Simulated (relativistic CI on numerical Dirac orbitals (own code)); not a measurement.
## Slater and spin-orbit integrals, No XXXIX

Computed by Dirac-Coulomb-Breit CI, orbitals from a KLI potential per configuration, QED by a radiative potential, unscaled Slater integrals (own radial code, finite nucleus).

Slater integrals F^k, G^k are unscaled and averaged over j, outside the closed core [Kr] 4d10; ζ comes from projecting the Hamiltonian with its Breit term on Σ l·s of the shell.

- 4f14 5s2 5p2: F^2(5p,5p) = 189320, ζ(5p) = 768180 cm⁻¹; <r>(5p) = 0.549, <r^2>(5p) = 0.3378 (bohr units).
- 4f14 5s 5p3: F^2(5p,5p) = 189360, G^1(5s,5p) = 240010, ζ(5p) = 766040 cm⁻¹; <r>(5s) = 0.5061, <r^2>(5s) = 0.2858, <r>(5p) = 0.5488, <r^2>(5p) = 0.3376 (bohr units).
- 4f14 5s2 5p 5d: ζ(5p) = 769350, F^2(5p,5d) = 180060, G^1(5p,5d) = 223080, G^3(5p,5d) = 142900, ζ(5d) = 81886 cm⁻¹; <r>(5p) = 0.549, <r^2>(5p) = 0.3378, <r>(5d) = 0.5892, <r^2>(5d) = 0.3907 (bohr units).

Averages of the first 10 configurations, taken without configuration mixing, which lowers the lowest level and can move excited configurations by several eV; other configurations of the list can lie among them:

```tsv
Configuration	Parity	States	Average energy above the lowest level (eV)
4f14 5s2 5p2	even	15	189.9
4f14 5s 5p3	odd	40	375.5
4f14 5s2 5p 5d	odd	60	393.7
4f14 5p4	even	15	569.5
4f14 5s2 5d2	even	45	600.0
4f14 5s2 5p 5f	even	84	577.5
4f14 5s 5p2 5d	even	300	575.8
4f14 5s2 5p 5g	odd	108	739.7
4f14 5s 5p2 5f	odd	420	760.1
4f14 5s2 5f2	even	91	965.7
```

The calculation behind this took 2.3 s on one thread (processor not recorded).
